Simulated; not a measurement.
`CC[O][AlH2]` + `N=C[SiH3]` → `[AlH2]/[N]=C\[SiH3]` + `CCO` at 298.15 K and 1 bar (ligand exchange at the Al–O bond).

Calculated with an electronic-structure code (gas phase, PBE0-D4/def2-TZVP geometries, no zero-point term in ΔE). CBS: MP2 limit from def2 TZ/QZ plus the TZ coupled-cluster correction, frozen cores. Each species was taken in one conformer, which may not be the lowest.

```tsv
species	CCSD(T)/CBS energy (Eh)	H − E (kJ/mol)	S (J/(mol·K))
`CC[O][AlH2]`	-397.53493	239.4	328.7
`N=C[SiH3]`	-384.79808	160.3	287.4
`[AlH2]/[N]=C\[SiH3]`	-627.42847	174.5	347.2
`CCO`	-154.88256	224.2	269.4
```

H − E and S are ideal-gas, rigid-rotor, harmonic terms from PBE0-D4/def2-TZVP, for one conformer and one mirror image of each species. 1 Eh = 2625.50 kJ/mol, R = 8.31446 J/(mol·K).

By hand: ΔE, ΔH, ΔS and ΔG.

ΔE = (-627.42847) + (-154.88256) − (-397.53493) − (-384.79808) = 0.02198 Eh = 57.7 kJ/mol. Δ(H − E) = 174.5 + 224.2 − 239.4 − 160.3 = -1.0, so ΔH = 56.7 kJ/mol. ΔS = 347.2 + 269.4 − 328.7 − 287.4 = 0.5 J/(mol·K). ΔG = 56.7 − 298.15 × (0.5)/1000 = 56.6 kJ/mol.

By hand: the equilibrium constant, and the temperature at which ΔG would vanish if ΔH and ΔS stayed fixed.

log₁₀ K = −ΔG/(RT ln 10) = -9.9. ΔG = 0 at ΔH/ΔS = 113400 K, far beyond where these terms or the molecules hold.

The number of gas molecules stays the same, so ΔS is small and ΔH decides. A doubt of 5 kJ/mol in ΔE shifts log₁₀ K by 0.9 here. Other conformers and mirror images would add mixing entropy, several J/(mol·K) or more a flexible species. Modes under 60 cm⁻¹, often nearly free rotors, make the harmonic entropy too high. These are equilibria of isolated gas molecules and say nothing of rates. Largest T1 diagnostic: 0.015 (customary marks: 0.02 for closed shells, 0.045 for open ones).

Wall times of runs on species here (8 to 11 atoms): PBE0-D4/def2-TZVP relaxation (4 runs), 14 s to 1.7 min each; PBE0-D4/def2-TZVP vibrational analysis (4 runs), 52 s to 3.3 min each. They ran on 2 threads of Arm Neoverse V1 or Arm Neoverse V2 (where recorded). Some hosts were shared, so the times are rough. The program was a development build.
